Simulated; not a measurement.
N IV, 4 electrons, occupied as [He] 2s2. All-electron calculation, Dirac Kohn-Sham, PBE, spin-unpolarised, spherical densities, point nucleus. Program: a radial shooting solver on a logarithmic mesh with Libxc functionals.

Unscreened Slater integrals over Kohn-Sham orbitals (hartree). Large and small components are both included. Empty in this configuration: 2p1/2.

F0(2s1/2,2s1/2): 0.81824
F0(2s1/2,1s1/2): 1.1465
G0(2s1/2,1s1/2): 0.097536
F0(2s1/2,2p1/2): 0.84326
G1(2s1/2,2p1/2): 0.51009
F0(1s1/2,1s1/2): 4.1171
F0(1s1/2,2p1/2): 1.2166
G1(1s1/2,2p1/2): 0.16372
F0(2p1/2,2p1/2): 0.88113

Timing: the calculation behind this took 0.04 s of wall time on one thread (processor not recorded).
